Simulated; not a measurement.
Total energies of Al(CNMe)Et3 (C8H18AlN) from the program at B3LYP-D4/def2-TZVP, gas phase (1 Eh = 27.2114 eV = 2625.5 kJ/mol). The reference geometry is relaxed at PBE0-D4/def2-SVP.

```tsv
atom	x (Å)	y (Å)	z (Å)
Al1	0.856	-0.150	-0.002
C2	-1.242	0.220	0.000
N3	-2.386	0.420	0.004
C4	-3.772	0.663	0.009
H5	-4.140	0.731	-1.024
H6	-3.980	1.608	0.531
H7	-4.289	-0.158	0.525
C8	1.293	0.426	1.857
C9	0.590	-0.337	2.978
H10	1.105	1.511	1.961
H11	2.390	0.324	1.974
H12	0.889	-0.006	3.988
H13	-0.508	-0.228	2.925
H14	0.795	-1.420	2.925
C15	1.406	1.059	-1.490
C16	1.102	2.544	-1.293
H17	0.962	0.704	-2.438
H18	2.497	0.922	-1.627
H19	1.455	3.177	-2.127
H20	0.018	2.733	-1.193
H21	1.570	2.938	-0.375
C22	0.844	-2.111	-0.372
C23	0.203	-2.538	-1.692
H24	0.367	-2.643	0.471
H25	1.899	-2.447	-0.350
H26	0.250	-3.628	-1.868
H27	-0.864	-2.258	-1.741
H28	0.689	-2.055	-2.557
```

```csv
state,geometry,energy (Eh)
charge 0 singlet,reference,-613.06702
charge 1 doublet,reference,-612.77930
charge -1 doublet,reference,-613.03867
free Al atom (doublet),–,-242.38757
free C atom (triplet),–,-37.85948
free N atom (quartet),–,-54.60397
free H atom (doublet),–,-0.50215
```

B3LYP takes the VWN-RPA correlation.

(1) Work out the vertical ionisation energy to the doublet.

(2) Work out the vertical electron affinity, to the doublet.

(3) Give the fundamental gap IE − EA, the Mulliken electronegativity (IE + EA)/2 and the hardness (IE − EA)/2.

(4) What is the binding energy per atom against free atoms?

(1) E(charge 1 doublet) − E(charge 0 singlet) = -612.77930 − (-613.06702) = 0.28772 Eh = 7.83 eV. For comparison, −ε of the highest occupied level is 5.96 eV at this level, 1.87 eV less.

(2) E(charge 0 singlet) − E(charge -1 doublet) = -613.06702 − (-613.03867) = -0.02835 Eh = -0.77 eV; negative, so the extra electron isn't bound. The basis lacks diffuse functions, which makes affinities too small.

(3) From the values in Eh: IE − EA = 0.28772 − (-0.02835) = 0.31607 Eh = 8.60 eV; (IE + EA)/2 = 3.53 eV; (IE − EA)/2 = 4.30 eV. The HOMO–LUMO gap of the same run is 4.86 eV, 3.74 eV smaller than the fundamental gap.

(4) Atoms: 1 × (-242.38757) + 8 × (-37.85948) + 1 × (-54.60397) + 18 × (-0.50215) = -608.90608 Eh. Binding: -608.90608 − (-613.06702) = 4.16094 Eh = 113.23 eV, or 4.04 eV for each of 28 atoms (no zero-point energy, no counterpoise term).

At B3LYP-D4/def2-TZVP the highest occupied level of the charge -1 doublet lies above zero (up to 2.73 eV). By energy differences it is unbound by 0.77 eV (vertical, to the charge 0 singlet, at B3LYP-D4/def2-TZVP) and held by the finite basis.

Timing: 3 timed runs behind this (B3LYP-D4/def2-TZVP single point; inputs of 28 atoms) took 9 s to 3.3 min of wall time each, on 6 threads of Arm Neoverse V2. Launch command: `dft run in.yaml --threads 6 --pin off --events-out ev --progress --plain --max-ram 7833MiB`. The hosts were shared, so the times are rough. The program was a development build.
